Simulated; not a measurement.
A set of 12 reactions (ligand exchange), with CCSD(T)/CBS values in kJ/mol:

```csv
reaction,ΔE
`B[CH]([AlH2])BN` + `C/C=C/N` → `C/C=C\[NH][AlH2]` + `BCBN`,-50.2
`NC(F)([SiH3])S` + `C[AsH]C` → `C[As](C)[SiH3]` + `NC(F)S`,-40.0
`O[SiH](O)S[SiH](O)O` + `N[SiH](F)F` → `O[SiH](O)N[SiH](F)F` + `O[SiH](O)S`,4.0
`CO[SiH](O)O[SiH3]` + `[SiH3]C[SeH]` → `[SiH3]C[Se][SiH3]` + `CO[SiH](O)O`,44.0
`CC[CH](F)[AlH2]` + `[SiH3]S` → `[AlH2][S][SiH3]` + `CCCF`,-162.4
`O[SiH](O)S[SiH](O)O` + `[OH][GeH3]` → `O[SiH](O)[O][GeH3]` + `O[SiH](O)S`,-53.4
`O/C(F)=[CH]\[GeH3]` + `OCS` → `OC[S][GeH3]` + `C=C(O)F`,-53.3
`FC/C=N\[SiH3]` + `C=C(O)Cl` → `C=C(Cl)O[SiH3]` + `N=CCF`,-63.8
`C=[CH][AlH][SiH2]Cl` + `CN[SiH2]Cl` → `CN([SiH2]Cl)[SiH2]Cl` + `C=[CH][AlH2]`,-63.3
`CC(F)=C=C[SiH3]` + `CNCS` → `CNCS[SiH3]` + `C=C=C(C)F`,-59.7
`F[CH]([AlH2])[SiH2][SiH3]` + `N[SiH2]O[SiH3]` → `[AlH2][NH][SiH2]O[SiH3]` + `FC[SiH2][SiH3]`,-118.1
`F[CH]([AlH2])[SiH2][SiH3]` + CH₃SH → `CS[SiH3]` + `F[CH]([AlH2])[SiH3]`,-53.0
```

Isolated molecules relaxed with PBE0-D4/def2-TZVP; ΔE leaves out vibrations. CBS: MP2 limit from def2 TZ/QZ plus the TZ coupled-cluster correction, frozen cores. This one scheme is used for every species. Double bonds are as drawn, so ΔE can hold a change between cis and trans. Functionals use def2-TZVPP. B3LYP here is the variant with VWN-RPA as its local correlation; programs differ in this. For As, Ge, Se outer-core shells are correlated without core-valence functions, which leaves a few kJ/mol of doubt a bond. Scalar relativity is left out up to krypton. Each species was taken in one conformer, which may not be the lowest.

Task: Give the mean, mean absolute and largest difference (level minus CCSD(T)/CBS, kJ/mol) for: PBE-D4, B3LYP-D4, ωB97X-V, ωB97M-V, PBE, r2SCAN, PBE0, MP2/def2-TZVPP, SCS-MP2/def2-TZVPP, CCSD/def2-TZVPP, CCSD(T)/def2-TZVPP, SCS-MP2/def2-QZVPP, HF/CBS(def2), MP2/CBS(def2). (An estimate is asked.)

Result: the program gave:
| level | mean | mean absolute | largest |
| --- | --- | --- | --- |
| PBE-D4 | 6.5 | 11.9 | 21.0 |
| B3LYP-D4 | 0.8 | 3.0 | -6.4 |
| ωB97X-V | 1.9 | 1.9 | 4.2 |
| ωB97M-V | 1.5 | 2.7 | 4.9 |
| PBE | 6.4 | 11.0 | 26.7 |
| r2SCAN | 1.7 | 4.5 | 10.4 |
| PBE0 | 3.9 | 7.5 | 20.1 |
| MP2/def2-TZVPP | -2.1 | 3.4 | -11.4 |
| SCS-MP2/def2-TZVPP | -2.6 | 5.3 | -9.8 |
| CCSD/def2-TZVPP | -1.0 | 4.1 | -9.8 |
| CCSD(T)/def2-TZVPP | 0.0 | 2.3 | 4.0 |
| SCS-MP2/def2-QZVPP | -2.6 | 4.6 | -9.7 |
| HF/CBS(def2) | -7.5 | 13.4 | -33.3 |
| MP2/CBS(def2) | -2.1 | 4.1 | -10.6 |

The largest T1 diagnostic in the set is 0.013, for `B[CH]([AlH2])BN` (customary mark 0.02).

CCSD(T)/CBS is a level of theory with its own doubt, and the functionals carry their triple-zeta basis error, so these figures describe this set and don't rank the functionals.

Wall times of runs on species here (6 to 14 atoms): PBE-D4/def2-TZVPP single point (45 runs), 0.4 to 7.5 s each on 2 to 4 threads, plus one NVIDIA H100 GPU for 4 of the runs; B97M-V/def2-TZVPP single point (28 runs), 0.9 to 15 s each on 2 to 4 threads; MP2/def2-QZVPP single point (42 runs), 4.3 to 44 s each on 2 to 4 threads, plus one NVIDIA H100 GPU for 5 of the runs; PBE0-D4/def2-TZVP vibrational analysis (28 runs), 7.5 s to 4.5 min each on 2 to 4 threads. They ran on various AMD EPYC, Arm Neoverse and Intel Xeon processors (where recorded). Some hosts and some GPUs were shared with other jobs. The program was a development build.
